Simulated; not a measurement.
Values are calculated unless marked as measured or tabulated.
The americium ion Am63+, 32 electrons, occupied as [Ar] 3d10 4s2 4p2. Level of theory: scalar-relativistic Kohn-Sham, PBE, spin-polarised, spherical densities, finite nucleus; open shells are filled with parallel spins first (spin-orbit coupling, left out, can overturn this in heavy ions); Fermi nuclear charge, rms radius 5.9048 fm (a radial shooting solver on a logarithmic mesh with Libxc functionals).

Normalised radial functions P(r) = r R(r), r in bohr:

r          4p down
0.0009576   0.0139
0.001362    0.0242
0.001936    0.0422
0.002775    0.0739
0.003946    0.1265
0.00561     0.2126
0.008042    0.3507
0.01143     0.5444
0.01626     0.7814
0.02312     0.9848
0.03314     0.9727
0.04712     0.5003
0.067      -0.4734
0.09603    -1.3630
0.1365     -0.9476
0.1942      0.9283
0.2761      2.2265
0.3957      1.4358
0.5626      0.3170
0.8         0.0182

4p down (empty): eigenvalue -4331.6 eV, 2 radial nodes at r = 0.0573, 0.166 bohr, <r> = 0.286 bohr, 90 % of the charge inside 0.408 bohr.

The calculation behind this took 0.18 s (wall time) on one thread (processor not recorded).
